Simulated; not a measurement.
# Ligand exchange: KF + C3H9NSn → KNH2 + C3H7FSn

Gas-phase species: KF, singlet; C3H9NSn `C[CH](C)[Sn][NH2]`, singlet; KNH2 `[NH2][K]`, singlet; C3H7FSn `C[CH](C)[Sn][F]`, singlet. The partners trade F for NH2: K–F and Sn–NH2 bonds give way to K–NH2 and Sn–F.

Shapes, held fixed at every level: PBE0-D4/def2-TZVP. Flexible molecules stand in one conformer, not always the lowest. Programs: an electronic-structure code. The zero-point and thermal change to 298 K, harmonic and unscaled (PBE0-D4/def2-TZVP), is -5.7 kJ/mol.

```csv
level,kind,ΔH(298 K) (kJ/mol),less CCSD(T)/def2-TZVPP
HF/def2-SVP,Hartree–Fock,+94.5,-0.7
SPW92/def2-TZVPP,LDA,+102.0,+6.8
r2SCAN-D4/def2-TZVPP,meta-GGA,+95.9,+0.7
wB97M-V/def2-TZVPP,range-separated hybrid,+91.9,-3.3
CCSD(T)/def2-SVP,coupled cluster or CI,+100.7,+5.5
CCSD/def2-SVP,coupled cluster or CI,+99.7,+4.5
CCSD(T)/def2-TZVPP,coupled cluster or CI,+95.2,0.0
```

The highest level, CCSD(T)/def2-TZVPP, gives ΔH(298 K) = +95.2 kJ/mol; the levels span +91.9 to +102.0. The column of differences is taken from that level and isn't an error. No measured value is set beside it here. For atoms past krypton def2 sets carry core potentials with scalar relativity. Outer-core shells of K, Sn are correlated, in sets that cover them unevenly. Sets without diffuse functions underbind ionic bonds of s-block metals.

Run times: 24 timed runs behind this (inputs of 2 to 14 atoms) took 0.25 s to 24 min of wall time each (median 4.5 s), on 2 to 4 threads of Arm Neoverse V2 (where recorded). Of these: r2SCAN-D4/def2-TZVPP single point (4 runs), 0.85 to 8 s each; CCSD(T)/def2-TZVPP single point (4 runs), 0.45 s to 24 min each. Each time covers all that its run computed. Some hosts were shared, so the times are rough. The program was a development build.
